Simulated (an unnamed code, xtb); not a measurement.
**Two structures of C2HF2In**

Structure X is a singlet given by its coordinates and structure Y is `C#[C][In]([F])[F]`, a singlet. Both are isolated molecules in the gas phase, relaxed with PBE0-D4/def2-SVP.

X (Å):

```xyz
6

C    -0.0355   -1.1940   -0.8724
C    -0.0568   -0.3514    0.1499
F     0.4240   -2.4301   -0.9057
F    -0.4998   -0.9041   -2.0858
In   -0.9316    1.7007   -0.1787
H     0.3662   -0.7526    1.0770
```

Close contacts (Å): C1–C2 1.32, C1–F3 1.32, C1–F4 1.33, C2–In5 2.25, C2–H6 1.10.

Y (Å):

```xyz
6

C     1.6370   -0.2390    1.1719
C     0.6547   -0.0956    0.4685
F    -2.4154   -1.1726   -0.9291
F    -1.3785    1.7263   -1.7868
In   -1.0044    0.1467   -0.7189
H     2.5066   -0.3659    1.7944
```

Question: Estimate E(Y) − E(X) at the level CCSD(T)/def2-SVP + ΔMP2/def2-TZVPP.

Answer: Calculated at CCSD(T)/def2-SVP + ΔMP2/def2-TZVPP: E(Y) − E(X) = −0.333 eV, so structure Y lies lower.

Level by level:

| level | geometry | E(Y) − E(X) (eV) | departure from the last row (eV) | job, with rough time for the two |
| --- | --- | --- | --- | --- |
| PBE0-D4/def2-SVP | PBE0-D4/def2-SVP | +0.478 | +0.812 | optimisation, 30 s |
| HF/def2-SVP | PBE0-D4/def2-SVP | −0.211 | +0.122 | part of the CCSD(T) run |
| MP2/def2-SVP | PBE0-D4/def2-SVP | −0.710 | −0.377 | part of the CCSD(T) run |
| CCSD(T)/def2-SVP | PBE0-D4/def2-SVP | −0.346 | −0.013 | single point |
| CCSD(T)/def2-SVP + ΔMP2/def2-TZVPP | PBE0-D4/def2-SVP | −0.333 |  | single point, 24 s |

PBE0-D4/def2-SVP puts the two in the other order. The largest departure from CCSD(T)/def2-SVP + ΔMP2/def2-TZVPP is that of PBE0-D4/def2-SVP, 0.812 eV. Levels run at GFN2-xTB geometries aren't shown. The last row adds to CCSD(T) the change of the MP2 difference between the two basis sets, here +0.013 eV.

With harmonic frequencies from PBE0-D4/def2-SVP (ideal gas, rigid rotor, one conformer each, 298.15 K, 1 atm): the zero-point term adds −0.104 eV; ΔH is −0.403 and ΔG −0.443 eV.

The correlated steps freeze 8 core orbitals; the filled d shell of In is correlated, in a basis made for valence electrons. Atoms past krypton carry core potentials in the def2 sets and no spin–orbit term is included. Programs: unnamed code; the last row on 2 threads of Arm Neoverse V1 on a shared host.

Timing: 14 timed runs behind this (inputs of 6 atoms), on 2 threads of Arm Neoverse V1. The machines were shared with other jobs. The unnamed code was a development build.
